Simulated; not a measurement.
A made-up structure of C2H3BN (charge -1), singlet:

```
7
angstrom
C -0.3320 0.6415 -0.2717
N 0.3279 -0.5203 0.2558
B 1.4017 -1.1510 0.9744
C 0.0861 -1.8026 0.2525
H -0.6098 -2.5517 0.5320
H -0.5711 1.3303 0.5455
H 0.3379 1.1604 -0.9657
```

It is relaxed with PBE-D4/def2-SVPD and then PBE0-D4/def2-TZVPD. Atoms count as bonded within 1.22 times the sum of their covalent radii (H–H: 0.88 Å). The end point is not checked to be a true minimum.

Problem. Does its bonding change? (Judge from chemistry; the calculation decides.)

Solution. By the calculation: No: no bond forms or breaks.

Where it ends: The first stage lowers the energy by 2.40 eV in 11 steps. It ends as C₂H₃BN ([CH2][N]1[B][CH]1), total charge -1:
```csv
atom,x (Å),y (Å),z (Å)
C1,-0.1045,0.6697,-0.1158
N2,0.4172,-0.4855,0.1655
B3,1.5986,-1.5041,0.3123
C4,0.1576,-1.7229,0.5815
H5,-0.8017,-2.1559,0.8487
H6,-1.1757,0.8375,-0.0172
H7,0.5493,1.4677,-0.4522
```

Labels in which every atom is bracketed show which atoms are joined, not bond orders.

For scale, one of the runs: PBE0-D4/def2-TZVPD relaxation, 175 basis functions, launched by `dft run in.yaml --threads 2 --pin off --events-out ev --progress --plain --max-ram 4352MiB`. The run took about 22 s on 2 CPU threads of an Arm Neoverse V2 (shared host).
